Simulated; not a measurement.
Reactions of CH7GaO2SSi, SMILES `C[O][Ga]([SH])[O][SiH3]`.

Gas-phase electronic energies from the program, PBE0-D4/def2-TZVP geometries. CCSD(T)/CBS is the MP2 limit (def2-TZVPP, def2-QZVPP) plus CCSD(T) − MP2 in def2-TZVPP, frozen cores. This one scheme is used for every species. def2 core potentials past Kr. For Br, Ga, In, Zr outer-core shells are correlated without core-valence functions, which leaves a few kJ/mol of doubt a bond. Scalar relativity is left out up to krypton. One conformer a species, not always the lowest.

**Question.** Order these by ΔE at CCSD(T)/CBS, lowest first. (Best estimate.)
A. `C[O][Ga]([SH])[O][SiH3]` + `BNC=C` → `BN([SiH3])C=C` + `C[O][Ga]([OH])[SH]`
B. `C[O][Ga]([SH])[O][SiH3]` + `C[SiH](N)O` → `C[Si](N)(O)[SiH3]` + `C[O][Ga]([OH])[SH]`
C. `C[O][Ga]([SH])[O][SiH3]` + `COCO` → `C[O][Ga]([SH])[O]C` + `OCO[SiH3]`
D. `C[O][Ga]([SH])[O][SiH3]` + HBr → `C[O][Ga]([SH])[Br]` + silanol
E. `C[O][Ga]([SH])[O][SiH3]` + `COB(F)F` → `C[O][Ga]([F])[SH]` + `COB(F)O[SiH3]`
F. `C[O][Ga]([SH])[O][SiH3]` + `C#[C][Zr]([OH])([OH])[F]` → `[OH][Ga]([SH])[O][SiH3]` + `C#[C][Zr]([OH])([F])[O]C`
G. `C[O][Ga]([SH])[O][SiH3]` + `C[O][In]([OH])[Br]` → `C[O][Ga]([SH])[Br]` + `C[O][In]([OH])[O][SiH3]`

**Answer.** D (-0.61 eV), F (-0.17 eV), E (0.00 eV), G (+0.34 eV), C (+0.45 eV), A (+0.69 eV), B (+1.11 eV).

Largest T1 diagnostic: 0.017, for `C#[C][Zr]([OH])([OH])[F]`.

Wall-clock times of runs on species here (2 to 14 atoms): PBE0-D4/def2-TZVPP single point (20 runs), 0.5 to 12 s each on 2 to 4 threads, plus one NVIDIA H100 GPU for 5 of the runs; PBE0-D4/def2-TZVP vibrational analysis (13 runs), 3.5 s to 3.4 min each on 2 to 4 threads, plus one NVIDIA H100 GPU for 4 of the runs. They ran on various AMD EPYC and Arm Neoverse processors (where recorded). Some hosts and some GPUs were shared, and the program was a development build.
